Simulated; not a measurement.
Results of a calculation; reference values are marked as such.
All-electron atom: Ir LXVI in [Ne] 3s1.5 3p0.5 (fractional occupations, a model configuration).

Level of theory: non-relativistic Kohn-Sham, Tao-Mo meta-GGA, spin-unpolarised, spherical densities, point nucleus; meta-GGA in the generalised Kohn-Sham scheme; relativity is left out, which matters for an element this heavy (a radial shooting solver on a logarithmic mesh with Libxc functionals).

Energy parts (hartree):
total: -11721.6902
kinetic: 11721.2233
electron-nucleus: -24215.9880
Hartree: 909.9637
exchange-correlation: -136.8892

Orbitals (lengths in bohr, moments of r in powers of bohr):
orbital  occ.  eigenvalue (hartree)      <r^2>      <r>
1s          2             -2751.066  0.0005158  0.01965
2s          2             -615.4365   0.007783  0.08160
2p          6             -601.1192   0.005734  0.06895
3s        1.5             -259.1241    0.04117   0.1905
3p        0.5             -253.8634    0.03704   0.1794

The highest occupied level is 3p at -6908.0 eV. The density falls to 0.001 e/bohr^3 at r = 0.53 bohr.

Run time: the run behind this needed 0.06 s on one thread (processor not recorded).
